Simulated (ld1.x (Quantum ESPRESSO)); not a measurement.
# Configuration tests for lithium (Li) (ultrasoft)

* Element: lithium (Li)
* Generator: ld1.x (Quantum ESPRESSO) 7.5
* Type: ultrasoft
* Functional: PBE
* Relativity: scalar-relativistic
* Frozen core: none
* Valence charge: 3
* Reference configuration: 1s2 2s1 2p0
* Partial waves: 1s (bound): rcut 1.25, rcutus 1.30 bohr; 2s (bound): rcut 1.25, rcutus 1.30 bohr; 2p (bound, empty): rcut 3.25, rcutus 4.55 bohr; 2p channel at 0.4 Ry: rcut 3.25, rcutus 4.55 bohr; 3d channel at 0.3 Ry: rc 3.80 bohr
* Local potential: the d channel
* Core correction: none
* Augmentation charge: built from norm-conserving waves at rcut, not smoothed further

Energies are relative to the spin-unpolarised reference configuration 1s2 2s1 2p0; without spin polarisation the order of configurations can differ from experiment. Not all tests gave a result: 1 of 4 tests not solved or not reliable.

```json
{"valence configuration": "1s2 2s0 2p0", "charge": "+1", "ΔE all-electron (eV)": "5.297", "error AE − PS (meV)": "+2533"}
{"valence configuration": "1s2 2s0.5 2p0", "charge": "+0.5", "ΔE all-electron (eV)": "2.049", "error AE − PS (meV)": "+943"}
{"valence configuration": "1s2 2s0 2p1", "charge": "0", "ΔE all-electron (eV)": "1.787", "error AE − PS (meV)": "+1214"}
```

Levels in the configuration 1s2 2s0 2p1:

```tsv
level	all-electron (eV)	pseudo (eV)
1s	-53.360	-12.590
2p	-1.564	-1.194
```

These tests converged, but a pseudo level misses the all-electron one widely, so the file describes the atom poorly there or has found another state: 1s2 2s0 2p0: 1s by 44.4 eV; 1s2 2s0.5 2p0: 1s by 41.9 eV; 1s2 2s0 2p1: 1s by 40.8 eV.

A Bessel basis up to 400 Ry misses an occupied level by 0.68 Ry, so cutoffs and ghosts were not judged. The potential misses its own reference levels by up to 39.9 eV, so it is not fit for use.

The run behind this took 1.3 s on one thread (processor not recorded).
